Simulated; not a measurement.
Species: the einsteinium ion Es2+. Configuration: [Rn] 5f11.

Calculated with a radial shooting solver on a logarithmic mesh with Libxc functionals: Dirac Kohn-Sham, PBEsol, spin-unpolarised, spherical densities, point nucleus; open shells fill j = l - 1/2 first.

Energy parts (hartree):
| part | energy |
|---|---|
| total | -33998.4175 |
| kinetic | 43751.9031 |
| electron-nucleus | -89701.3324 |
| Hartree | 12493.2682 |
| exchange-correlation | -542.2563 |

Orbitals (lengths in bohr, moments of r in powers of bohr; <r^-3> diverges for s and p1/2):
\begin{tabular}{lrrrrr}
orbital & occ. & eigenvalue (hartree) & <1/r> & <r^-3> & <r^2> \\ \hline
1s1/2 & 2 & -5106.052 & 141.9 & - & 0.0002105 \\
2s1/2 & 2 & -981.5399 & 36.47 & - & 0.003064 \\
2p1/2 & 2 & -948.1627 & 36.28 & - & 0.002076 \\
2p3/2 & 4 & -744.0244 & 24.82 & 46270 & 0.003234 \\
3s1/2 & 2 & -253.7391 & 13.11 & - & 0.01991 \\
3p1/2 & 2 & -238.6650 & 12.98 & - & 0.01776 \\
3p3/2 & 4 & -190.7207 & 9.938 & 11850 & 0.02380 \\
3d3/2 & 4 & -167.7549 & 9.843 & 2126 & 0.01769 \\
3d5/2 & 6 & -158.4864 & 9.282 & 1562 & 0.01927 \\
4s1/2 & 2 & -67.64881 & 5.620 & - & 0.09098 \\
4p1/2 & 2 & -60.73473 & 5.498 & - & 0.08997 \\
4p3/2 & 4 & -47.77564 & 4.454 & 3257 & 0.1159 \\
4d3/2 & 4 & -37.06196 & 4.281 & 557.3 & 0.1131 \\
4d5/2 & 6 & -34.75279 & 4.083 & 397.2 & 0.1210 \\
4f5/2 & 6 & -20.63052 & 3.843 & 102.5 & 0.1101 \\
4f7/2 & 8 & -19.99329 & 3.769 & 94.92 & 0.1138 \\
5s1/2 & 2 & -15.85554 & 2.545 & - & 0.3736 \\
5p1/2 & 2 & -13.03115 & 2.429 & - & 0.3995 \\
5p3/2 & 4 & -9.69998 & 2.029 & 831.9 & 0.5158 \\
5d3/2 & 4 & -5.62090 & 1.809 & 121.4 & 0.6275 \\
5d5/2 & 6 & -5.12852 & 1.729 & 84.81 & 0.6759 \\
5f5/2 & 6 & -0.72403 & 1.193 & 11.20 & 1.573 \\
5f7/2 & 5 & -0.65833 & 1.153 & 9.955 & 1.707 \\
6s1/2 & 2 & -2.65872 & 1.054 & - & 1.830 \\
6p1/2 & 2 & -1.82903 & 0.9312 & - & 2.295 \\
6p3/2 & 4 & -1.31930 & 0.7581 & 117.5 & 3.253 \\
\end{tabular}

The highest occupied level is 5f7/2 at -17.914 eV. For comparison, the ionisation energy in NIST's Atomic Spectra Database is 22.7 eV (semi-empirical). In exact Kohn-Sham theory the highest level is minus the ionisation energy, but local and semilocal functionals leave it too shallow, through self-interaction and a potential that decays too fast; potentials with the right tail come closer.

Beside tabulated values, note that spin-unpolarised runs miss the spin-polarisation part of the exchange energy of open shells.

The calculation behind this took 0.21 s of wall time on one thread (processor not recorded).
